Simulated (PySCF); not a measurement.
An unknown is described by computed data only.

Formula: C8H11NO.

| Property | Result |
| --- | --- |
| 13C NMR | chemical shifts (computed TMS as zero) by class: 163.7 (1 C), 136.2 (1 C), 118.8 (1 C), 85.8 (1 C), 51.7 (2 C), 29.5 (2 C) ppm [GIAO PBE0/pcSseg-1] |
| NMR, other nuclei | isotropic shieldings of nuclei other than C and H, by class: 181 (1 N), 64 (1 O) ppm [GIAO PBE0/pcSseg-1] |
| Rotational structure | rotational constants A, B, C: 3.887, 0.866, 0.733 GHz [GFN2-xTB] |
| 1H NMR | chemical shifts (computed TMS as zero) by class: 7.01 (1 H), 6.54 (1 H), 5.13 (1 H), 3.40 (4 H), 1.93 (4 H) ppm [GIAO PBE0/pcSseg-1] |
| Dipole | 2.06 D [PBE0/pcSseg-1] |

The electronic properties come from PySCF, for the isolated species, density fitting. Levels stand in brackets. Isolated species at its GFN2-xTB geometry (one conformer only). NMR values are class means; diastereotopic atoms form classes of their own.

Task: What is the compound? Reason from the data.

Result: Numbering: `[cH:1]1[cH:2][o:3][c:4]([N:5]2[CH2:6][CH2:7][CH2:8][CH2:9]2)[cH:10]1`. Its formula, C8H11NO, gives 4 degrees of unsaturation: 2 rings and 2 π bonds in the structure found (Kekulé form). 8 carbons fall into 6 classes; from least to most shielded: aromatic carbon bearing nitrogen [C4] (163.7 ppm), aromatic CH next to a ring oxygen [C2] (136.2 ppm), aromatic CH carbon [C1] (118.8 ppm), aromatic CH carbon [C10] (85.8 ppm), ring sp3 carbon bound to nitrogen [C6/C9] (51.7 ppm, 2 C, up to 2.1 ppm apart in this geometry), ring CH2 carbon [C7/C8] (29.5 ppm, 2 C). Hydrogen classes from least to most shielded: 1 H on an aromatic CH next to a ring oxygen, C2 (7.01 ppm), 1 H on an aromatic CH carbon, C1 (6.54 ppm), 1 H on an aromatic CH carbon, C10 (5.13 ppm), 4 H on 2 like atoms (sp3 carbon bound to nitrogen), C6/C9 (3.40 ppm, a mean of values up to 0.6 ppm apart in this geometry), 4 H on 2 ring CH2 carbons, C7/C8 (1.93 ppm). The other shieldings belong to: 181 ppm, aniline-type nitrogen [N5]; 64 ppm, furan-type oxygen [O3]. The optimised geometry has point group C1 and is an asymmetric top. Structure: `C1=COC(N2CCCC2)=C1`. Computed isomers that give other values at the same levels: `CCCc1cc[n+]([O-])cc1` (13C chemical shifts (computed TMS as zero) by class: 144.0 (2 C), 141.1 (1 C), 132.2 (2 C), 42.7 (1 C), 34.2 (1 C), 17.6 (1 C) ppm); `CC1=CCC=C(C(N)=O)C1` (13C chemical shifts (computed TMS as zero) by class: 167.1 (1 C), 144.6 (1 C), 137.4 (1 C), 131.4 (1 C), 125.8 (1 C), 33.1 (1 C), 32.7 (1 C), 27.0 (1 C) ppm); `COc1cccc(CN)c1` (13C chemical shifts (computed TMS as zero) by class: 167.7 (1 C), 155.0 (1 C), 135.7 (1 C), 123.9 (1 C), 121.7 (1 C), 110.2 (1 C), 55.7 (1 C), 54.3 (1 C) ppm). The assignments are read from this structure; whether some other isomer fits the data as well wasn't checked.

Timing: 4 timed runs behind this (PBE0/pcSseg-1 NMR shielding; inputs of 21 atoms) took 40 to 92 s of wall time each, on one thread of Arm Neoverse N1 or Arm Neoverse V1 (where recorded). Some hosts were shared with other jobs.
